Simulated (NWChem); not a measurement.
```
              SMILES   formula       geometry optimised at
-  -----------------  --------  --------------------------
A  C[O][Al]([F])[SH]  CH4AlFOS               PBE0/def2-SVP
B          C(=NBC)=O   C2H4BNO  B3LYP/6-31G* (spherical d)
C          C([Se]N)C   C2H7NSe  B3LYP/6-31G* (spherical d)
D           FCB(F)CF   C2H4BF3               PBE0/def2-SVP
```

Q: Rank by dipole moment, lowest first, as NWChem gives it at PBE/STO-3G. Flexible species stand in one conformer each, which need not be the lowest.

A: B (0.53 D), D (0.87 D), A (1.30 D), C (2.58 D)
